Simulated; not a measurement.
Values are calculated unless marked as measured or tabulated.
Correlation energies from several functionals, in hartree. Species: B3+ [He]; Hs15+ [Rn] 5f7. Level of theory: non-relativistic Kohn-Sham, r2SCAN, spin-polarised, spherical densities, point nucleus; meta-GGA in the generalised Kohn-Sham scheme (a radial shooting solver on a logarithmic mesh with Libxc functionals). Every spin shell is full or empty, so the densities are truly spherical. Functionals are evaluated on that one density, not self-consistently.

functional	B3+	Hs15+
PW92	-0.16270	-10.645
PZ	-0.16201	-10.654
Wigner	-0.10596	-5.0395
PBE	-0.046556	-6.2572
PBEsol	-0.059620	-6.9799
LYP	-0.049829	-5.3114
AM05	-0.14183	-10.092
OP (B88)	-0.069307	-5.2600
r2SCAN	-0.042333	-6.3128
B95	-0.060327	-8.0360

Cost: of two timed runs behind this, the shorter needed 0.11 s of wall time and the longer 0.42 s, on one thread (processor not recorded).
